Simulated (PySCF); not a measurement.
C₂H₅BO₂, singlet, at a GFN2-xTB geometry.

Input for PySCF:
```python
from pyscf import gto, scf, dft, tdscf

mol = gto.M(
    atom='''
B     0.22785646    0.40696456    0.20460278
C    -0.66088889   -0.35623061   -0.84764847
C    -0.90746038   -1.65898545   -0.80306477
H    -1.09859335    0.21880443   -1.65918104
H    -1.51957146   -2.16578374   -1.53359994
H    -0.49347226   -2.26642740   -0.01589776
O     0.78664116   -0.27694620    1.22514403
H     1.30842206    0.27188564    1.81183972
O     0.46527194    1.75028914    0.13423991
H     0.05872361    2.21125112   -0.59696702
''',
    basis='6-31g',
    verbose=4,
)

mf = dft.RKS(mol)
mf.xc = 'm062x'
mf.kernel()
td = mf.TDA()
td.nstates = 15
td.kernel()
td.analyze()
```

Task: Predict the nuclear repulsion energy from M062X/6-31G, TDA (PySCF).

Result: 154.9901 Eh

Task: Give the dipole moment at the level M062X/6-31G, TDA.

Result: 1.61 D

Task: Give the total energy at the level M062X/6-31G, TDA.

Result: -254.4214 Eh

Task: What lowest excitation energy found does M062X/6-31G, TDA give?

Result: 6.92 eV
